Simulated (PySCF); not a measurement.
Compound: C₆H₈F₄.
Geometry (PBE0-D3(BJ)/def2-SVP, Å), atoms numbered from 1 in this order:
```xyz
18
C6H8F4 angstrom
F      2.853    0.064    0.888
C      2.003    0.705    0.051
F      2.176    2.036    0.228
C      0.582    0.333    0.390
C      0.265   -1.153    0.262
F      0.783   -1.621   -0.932
C     -1.259   -1.212    0.225
C     -1.736    0.182   -0.236
C     -0.476    1.008   -0.477
F     -0.098    0.918   -1.802
H      2.269    0.451   -0.986
H      0.408    0.634    1.437
H      0.714   -1.755    1.067
H     -1.564   -2.022   -0.452
H     -1.651   -1.459    1.223
H     -2.331    0.157   -1.159
H     -2.355    0.665    0.535
H     -0.598    2.077   -0.245
```

Probes without a nucleus sit at each ring's centroid and 1 Å off its mean plane on both sides; NICS is minus the shielding there, NICSzz its component along the normal. Level: GIAO CAM-B3LYP/pcSseg-1 (PySCF, non-relativistic, gas phase) on the PBE0-D3(BJ)/def2-SVP geometry, one conformer.

Ring bond lengths (Å): C4–C5 1.525, C5–C7 1.526, C7–C8 1.543, C8–C9 1.526, C9–C4 1.525.

Q: Give the NICS values of each ring in ppm.

A: 
```json
{"ring": "C4–C5–C7–C8–C9", "type": "5-membered carbocycle; formal bonds all single", "NICS(0)": "-2.9", "NICS(1), two faces": "-4.5 / -1.4", "NICS(1)zz, two faces": "-5.0 / 0.1", "rms pucker (Å)": "0.17", "centre to ring atoms, mean (Å)": "1.28"}
```

Q: What can be read from them?

A: 
- C4–C5–C7–C8–C9: mean NICS(1)zz -2.5 ppm, near zero. C4, C5, C7, C8, C9 have four or more neighbours, and the NICS criterion for π rings isn't applied. The two faces differ by 5.1 ppm, so no symmetry operation interchanges them.

Q: What is the mean of the two in-plane components of NICS at the first NICS(1) probe listed for ring C4–C5–C7–C8–C9, 1 Å off the ring?

A: The isotropic value is a third of the trace: (3 × -4.5 − (-5.0))/2 = -4.2 ppm.

Q: List the ring angles.

A: 
- C4–C5–C7–C8–C9: C4 103.8°, C5 104.3°, C7 106.3°, C8 106.3°, C9 104.1°; sum 524.9° against 540° for a flat convex ring.

Q: What are the shieldings of the ring atoms and their hydrogens in the same run (means over atoms taken as equivalent)?

A: 
```json
{"atoms": "C4", "environment": "sp3 CH carbon", "σ isotropic (ppm)": "124.1", "principal values of the symmetric part, first atom (ppm)": "104.1, 125.3, 142.9"}
{"atoms": "C5 (×2)", "environment": "sp3 C–F carbon", "σ isotropic (ppm)": "85.9", "principal values of the symmetric part, first atom (ppm)": "57.8, 76.0, 123.8"}
{"atoms": "C7 (×2)", "environment": "ring CH2 carbon", "σ isotropic (ppm)": "148.2", "principal values of the symmetric part, first atom (ppm)": "125.2, 144.9, 174.4"}
{"atoms": "H12", "environment": "methine hydrogen", "σ isotropic (ppm)": "29.84", "principal values of the symmetric part, first atom (ppm)": "26.9, 28.8, 33.7"}
{"atoms": "H13 (×2)", "environment": "methine hydrogen", "σ isotropic (ppm)": "26.33", "principal values of the symmetric part, first atom (ppm)": "24.3, 24.9, 29.8"}
{"atoms": "H14 (×2)", "environment": "methylene hydrogen", "σ isotropic (ppm)": "28.98", "principal values of the symmetric part, first atom (ppm)": "25.0, 26.9, 35.1"}
{"atoms": "H15 (×2)", "environment": "methylene hydrogen", "σ isotropic (ppm)": "29.53", "principal values of the symmetric part, first atom (ppm)": "24.7, 27.6, 36.2"}
```

Q: How do the values depend on the level or the medium?

A: 
```json
{"level": "CAM-B3LYP/pcSseg-1, gas", "NICS(0), C4–C5–C7–C8–C9": "-2.9", "mean NICS(1)zz, C4–C5–C7–C8–C9": "-2.5"}
{"level": "PBE0/pcSseg-1, gas", "NICS(0), C4–C5–C7–C8–C9": "-3.2", "mean NICS(1)zz, C4–C5–C7–C8–C9": "-2.7"}
```

The geometry is the same throughout.

Wall times with 18 atoms in the input: PBE0/pcSseg-1 NMR shielding, 26 s; CAM-B3LYP/pcSseg-1 NMR shielding, 33 s. They ran on one thread of Intel Xeon 6975P-C. Each time covers all that its run computed. The hosts were shared, so the times are rough.
